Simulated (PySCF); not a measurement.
Al2(mu-Cl)2(Me)4 (C4H12Al2Cl2), SMILES [CH3][Al]([CH3])[Cl].[CH3][Al]([CH3])[Cl] (of the two monomers; the molecule is their bridged dimer), neutral, multiplicity 1.

Coordinates come from a PBE0-D3(BJ)/def2-SVP optimisation. The isomer is the one that the SMILES or the coordinates give; other isomers of the formula were not compared.

Level of theory: M06-2X/def2-SVP run with PySCF.

Symmetry labels are those of the subgroup C2v that the program uses (full group C2v).

Computed valence orbital energies around the gap with their symmetry:
```csv
orbital,symmetry,energy (eV)
HOMO−7,A2,-11.82
HOMO−6,A1,-11.40
HOMO−5,B2,-11.25
HOMO−4,B2,-10.97
HOMO−3,A1,-10.57
HOMO−2,B1,-9.92
HOMO−1,B1,-9.15
HOMO,A1,-8.83
LUMO,B2,1.04
LUMO+1,A1,1.33
LUMO+2,B1,1.83
LUMO+3,A1,2.52
```
